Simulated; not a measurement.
All-electron atom: Cf4+ in [Rn] 5f8.

Method: scalar-relativistic Kohn-Sham, BLYP, spin-polarised, spherical densities, finite nucleus; open shells are filled with parallel spins first (spin-orbit coupling, left out, can overturn this in heavy ions); Fermi nuclear charge, rms radius 5.84 fm (estimated from 0.836 A^(1/3) + 0.57 fm); computed with a radial shooting solver on a logarithmic mesh with Libxc functionals.

Energy parts (hartree):
| part | energy |
|---|---|
| total | -32911.3839 |
| kinetic | 39784.6306 |
| electron-nucleus | -84144.9353 |
| Hartree | 11978.6479 |
| exchange-correlation | -529.7271 |

Orbitals (lengths in bohr, moments of r in powers of bohr):
\begin{tabular}{lrrrr}
orbital & occ. & eigenvalue (hartree) & <1/r> & <r> \\ \hline
1s down & 1 & -4981.133 & 138.0 & 0.01240 \\
1s up & 1 & -4981.132 & 138.0 & 0.01240 \\
2s up & 1 & -956.1114 & 32.58 & 0.05199 \\
2s down & 1 & -956.1104 & 32.58 & 0.05199 \\
2p up & 3 & -776.0558 & 26.21 & 0.04935 \\
2p down & 3 & -776.0548 & 26.21 & 0.04935 \\
3s up & 1 & -247.5268 & 11.93 & 0.1343 \\
3s down & 1 & -247.4954 & 11.94 & 0.1343 \\
3p up & 3 & -198.2648 & 10.17 & 0.1400 \\
3p down & 3 & -198.2315 & 10.17 & 0.1400 \\
3d up & 5 & -159.5267 & 9.355 & 0.1278 \\
3d down & 5 & -159.5004 & 9.356 & 0.1278 \\
4s up & 1 & -66.59257 & 5.230 & 0.2889 \\
4s down & 1 & -66.57241 & 5.229 & 0.2890 \\
4p up & 3 & -50.53627 & 4.521 & 0.3140 \\
4p down & 3 & -50.51952 & 4.520 & 0.3140 \\
4d up & 5 & -35.79231 & 4.080 & 0.3247 \\
4d down & 5 & -35.77357 & 4.080 & 0.3247 \\
4f up & 7 & -20.69719 & 3.742 & 0.3156 \\
4f down & 7 & -20.66719 & 3.742 & 0.3155 \\
5s up & 1 & -16.53780 & 2.407 & 0.5895 \\
5s down & 1 & -16.44133 & 2.415 & 0.5882 \\
5p up & 3 & -11.42571 & 2.055 & 0.6666 \\
5p down & 3 & -11.30291 & 2.062 & 0.6650 \\
5d up & 5 & -6.42724 & 1.727 & 0.7699 \\
5d down & 5 & -6.28543 & 1.733 & 0.7685 \\
6s up & 1 & -3.71377 & 1.050 & 1.266 \\
6s down & 1 & -3.59505 & 1.038 & 1.277 \\
6p up & 3 & -2.43485 & 0.8383 & 1.545 \\
6p down & 3 & -2.35024 & 0.8232 & 1.568 \\
5f up & 7 & -1.84590 & 1.220 & 1.074 \\
5f down & 1 & -1.70933 & 1.205 & 1.094 \\
\end{tabular}

The highest occupied level is 5f down at -46.513 eV. The spin density at the nucleus is -21.73 e/bohr^3 (1s 0.06, 2s -3.84, 3s -27.28, 4s 25.80, 5s -95.29, 6s 78.83).

The calculation behind this took 0.38 s (wall time) on one thread (processor not recorded).
